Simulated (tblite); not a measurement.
Run record: tight-binding relaxation, `C=[C]([AlH][F])N1CCCC1`.

Computed with GFN2-xTB geometry optimisation, gas phase (tblite 0.8.0). Start geometry: from a force field or distance geometry. The input is one job of a driver script: a line of settings, then coordinates in Å.

Command:
```bash
OMP_NUM_THREADS=1 python probes_run.py task.json out
```

Input:
```
{"job": {"kind": "relax", "xc": "GFN2-xTB", "basis": "xTB"}, "charge": 0, "multiplicity": 1}
C     -2.145800    -1.573400    -0.001500
C     -1.562700    -0.404500    -0.161100
Al    -2.628400     1.162300    -0.680100
F     -1.993300     2.052500    -2.152200
N     -0.166800    -0.195400     0.050400
C      0.651800    -0.704800     1.127700
C      2.053600    -0.500300     0.567700
C      1.899700     0.863800    -0.073600
C      0.637300     0.600100    -0.871700
H     -3.233400    -1.593200    -0.177900
H     -1.621200    -2.485500     0.290700
H     -3.388000     2.056900     0.431500
H      0.541300    -0.043000     2.048800
H      0.455400    -1.748000     1.374800
H      2.236700    -1.262800    -0.213200
H      2.822000    -0.503400     1.359300
H      1.669100     1.576700     0.718500
H      2.754400     1.122500    -0.712600
H      0.874800     0.036600    -1.784600
H      0.138500     1.553700    -1.144000
```

Output:
```
step      E/eV     max force
  0    -740.41090    2.874
  1    -740.69392    1.943
  2    -740.88121    1.097
  3    -740.94715    1.197
  4    -741.00908    0.835
  5    -741.06472    0.614
  6    -741.09113    0.436
  7    -741.11382    0.465
  8    -741.13074    0.451
  9    -741.14721    0.374
... (108 lines left out)
118    -741.60554    0.016
119    -741.60557    0.016
120    -741.60562    0.017
121    -741.60570    0.017
122    -741.60579    0.017
123    -741.60589    0.020
124    -741.60596    0.017
125    -741.60601    0.013
126    -741.60605    0.010
127    -741.60608    0.009
```

«max force» is the largest atomic force in eV/Å.

From which step on does the largest force stay under 0.1 eV/Å, and how much energy is left to gain from there?

From step 84 (0.082 eV/Å), 7.5 meV above the end.

Summary of the converged run: energy lowered by 27.6 kcal/mol over 127 steps; largest atomic force 0.009 eV/Å at the end.

Where do the atoms end?

0.698 Å rms from the input after alignment:
```
atom  x, y, z in Å
C1    -2.2115   -1.0463    0.5973
C2    -1.4257   -0.2016   -0.1022
Al3   -2.6312    1.0205   -1.0863
F4    -2.2095    2.2254   -2.1378
N5    -0.0657   -0.2505   -0.1410
C6     0.7298   -1.0482    0.7702
C7     2.1662   -0.6128    0.4869
C8     1.9993    0.8519    0.0836
C9     0.7123    0.8161   -0.7389
H10   -3.2841   -0.9186    0.5283
H11   -1.8606   -1.8506    1.2230
H12   -4.1362    0.8576   -0.8808
H13    0.4496   -0.8353    1.8128
H14    0.5723   -2.1158    0.5874
H15    2.5729   -1.1843   -0.3484
H16    2.8169   -0.7443    1.3491
H17    1.8602    1.4679    0.9732
H18    2.8471    1.2355   -0.4798
H19    0.9315    0.5801   -1.7901
H20    0.1611    1.7641   -0.7097
```

Estimate the wall time. Hardware: one thread of an AMD EPYC, shared host.

About 3.4 s.
Labels such as C1 count atoms from 1, the log's own numbers from 0.
